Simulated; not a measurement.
A set of 12 reactions (ligand exchange), with CCSD(T)/CBS values in kJ/mol:

| reaction | ΔE |
| --- | --- |
| `BS[SiH3]` + `[OH][AlH][OH]` → `B[O][AlH][OH]` + `[SiH3]S` | -47.8 |
| `NBF` + `C#C[SeH]` → `C#C[Se]BF` + NH₃ | 60.1 |
| `F[SiH](F)O[SiH2]S` + `C[SeH]` → `C[Se][SiH2]S` + `O[SiH](F)F` | 40.8 |
| `C[SiH2][AlH][OH]` + `CC(=O)O` → `C[SiH2]OC(C)=O` + `[OH][AlH2]` | -87.9 |
| `[F][GaH][SiH3]` + `C=C(O)Cl` → `C=C(Cl)O[SiH3]` + `[F][GaH2]` | -66.3 |
| `C[SiH2]N(C)C` + `N[SiH2]F` → `C[SiH2]N[SiH2]F` + `CNC` | -10.9 |
| `[SiH3][SiH]1BC1` + `OC[SiH2]S` → `[SiH3]OC[SiH2]S` + `B1C[SiH2]1` | -75.3 |
| `CO[SiH2][SiH2]Cl` + H₂S → `CO[SiH2]S` + `[SiH3]Cl` | -69.5 |
| `C=C([SiH3])[O][AlH][F]` + `O[Si](O)(F)Cl` → `O[Si](F)(Cl)O[SiH3]` + `C=C[O][AlH][F]` | -111.2 |
| `C#COC[SiH3]` + `OB(S)S` → `[SiH3]OB(S)S` + `C#COC` | -111.0 |
| `O[SiH](O)[GeH3]` + `O[SiH3]` → `[SiH3][O][GeH3]` + `O[SiH2]O` | -33.3 |
| `FB(S)Cl` + H₂S → `SB(S)Cl` + H–F | 57.2 |

Isolated molecules relaxed with PBE0-D4/def2-TZVP; ΔE leaves out vibrations. CBS: MP2 limit from def2 TZ/QZ plus the TZ coupled-cluster correction, frozen cores. This one scheme is used for every species. DFT in def2-TZVPP. B3LYP here is the variant with VWN-RPA as its local correlation; programs differ in this. For Ga, Ge, Se outer-core shells are correlated without core-valence functions, which leaves a few kJ/mol of doubt a bond. Scalar relativity is left out up to krypton. One conformer a species, not always the lowest.

Q: Give the mean, mean absolute and largest difference (level minus CCSD(T)/CBS, kJ/mol) for: ωB97X-V, B2PLYP, PBE, r2SCAN, B3LYP, HF/def2-TZVPP, MP2/def2-TZVPP, SCS-MP2/def2-TZVPP, CCSD/def2-TZVPP, CCSD(T)/def2-TZVPP, HF/def2-QZVPP, MP2/def2-QZVPP, SCS-MP2/def2-QZVPP, CCSD/CBS(def2). (An estimate is asked.)

A: Computed: 
```json
{"level": "ωB97X-V", "mean": "2.0", "mean absolute": "3.3", "largest": "11.8"}
{"level": "B2PLYP", "mean": "-0.4", "mean absolute": "5.0", "largest": "12.8"}
{"level": "PBE", "mean": "11.1", "mean absolute": "13.2", "largest": "28.8"}
{"level": "r2SCAN", "mean": "3.8", "mean absolute": "4.1", "largest": "10.1"}
{"level": "B3LYP", "mean": "2.7", "mean absolute": "6.0", "largest": "20.0"}
{"level": "HF/def2-TZVPP", "mean": "-7.8", "mean absolute": "21.3", "largest": "33.7"}
{"level": "MP2/def2-TZVPP", "mean": "-4.0", "mean absolute": "4.7", "largest": "-9.5"}
{"level": "SCS-MP2/def2-TZVPP", "mean": "-4.9", "mean absolute": "7.4", "largest": "-16.7"}
{"level": "CCSD/def2-TZVPP", "mean": "-0.1", "mean absolute": "4.8", "largest": "11.6"}
{"level": "CCSD(T)/def2-TZVPP", "mean": "0.5", "mean absolute": "2.1", "largest": "6.6"}
{"level": "HF/def2-QZVPP", "mean": "-8.6", "mean absolute": "22.9", "largest": "34.8"}
{"level": "MP2/def2-QZVPP", "mean": "-4.5", "mean absolute": "5.4", "largest": "-9.8"}
{"level": "SCS-MP2/def2-QZVPP", "mean": "-5.4", "mean absolute": "7.0", "largest": "-14.7"}
{"level": "CCSD/CBS(def2)", "mean": "-0.7", "mean absolute": "2.9", "largest": "5.0"}
```

The largest T1 diagnostic in the set is 0.015, for `CC(=O)O` (customary mark 0.02).

CCSD(T)/CBS is a level of theory with its own doubt, and the functionals carry their triple-zeta basis error, so these figures describe this set and don't rank the functionals.

Wall times of runs on species here (2 to 16 atoms): PBE0-D4/def2-TZVPP single point (47 runs), 0.15 to 7.5 s each on 2 to 4 threads, plus one NVIDIA H100 GPU for 3 of the runs; wB97X-V/def2-TZVPP single point (47 runs), 0.4 to 16 s each on 2 to 4 threads, plus one NVIDIA H100 GPU for 3 of the runs; MP2/def2-QZVPP single point (35 runs), 2.7 to 54 s each on 2 to 4 threads, plus one NVIDIA H100 GPU for 4 of the runs; PBE0-D4/def2-TZVP relaxation (47 runs), 0.6 to 78 s each on 2 to 4 threads, plus one NVIDIA H100 GPU for 6 of the runs; CCSD(T)/def2-TZVPP single point (47 runs), 0.25 s to 7.1 min each on 2 to 4 threads, plus one NVIDIA H100 GPU for 7 of the runs; PBE0-D4/def2-TZVP vibrational analysis (36 runs), 1.2 s to 4.9 min each on 2 to 4 threads, plus one NVIDIA H100 GPU for 2 of the runs. They ran on various AMD EPYC, Arm Neoverse and Intel Xeon processors (where recorded). Some hosts and some GPUs were shared, and the program was a development build.
